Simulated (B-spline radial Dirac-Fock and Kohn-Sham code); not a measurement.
## Elastic scattering of 62.2 keV electrons by neutral californium

Calculated with a radial finite-basis atomic code, using relativistic (Dirac) partial waves in the static field of the Dirac-Fock atom with Furness-McCarthy exchange, without polarisation or absorption potentials.

The run's input, task.json:

```json
{"items": [{
  "Z": 98,
  "q": 0,
  "cfg": [[1, 0, 2], [2, 0, 2], [2, 1, 6], [3, 0, 2], [3, 1, 6], [3, 2, 10], [4, 0, 2], [4, 1, 6], [4, 2, 10], [4, 3, 14], [5, 0, 2], [5, 1, 6], [5, 2, 10], [5, 3, 10], [6, 0, 2], [6, 1, 6], [7, 0, 2]],
  "A": 251,
  "rrms": 5.8435,
  "do": "elastic",
  "energies": [[62200.0, 0]],
  "theta": [0, 10, 20, 30, 40, 50, 60, 70, 80, 90, 100, 110, 120, 130, 140, 150, 160, 170, 180]
}]}
```

Launch: `python xray2_run.py task.json out`

```csv
θ (°),dσ/dΩ (a₀²/sr),Sherman function
0,980,0.000
10,0.635,0.000
20,0.0700,-0.004
30,0.0173,0.012
40,0.00635,0.063
50,0.00302,0.115
60,0.00175,0.112
70,0.00117,0.028
80,0.000879,-0.117
90,0.000713,-0.279
100,0.000616,-0.417
110,0.000557,-0.504
120,0.000521,-0.534
130,0.000501,-0.512
140,0.000489,-0.448
150,0.000484,-0.356
160,0.000481,-0.246
170,0.000480,-0.125
180,0.000480,0.000
```

The total elastic cross section is 1.42 a₀², the first transport cross section 0.0152 a₀² and the second, weighted with (3/2) sin²θ, 0.0299 a₀². The mean deflection is ⟨1 − cos θ⟩ = 0.0108, and 0.24 % of the collisions scatter beyond 90°.
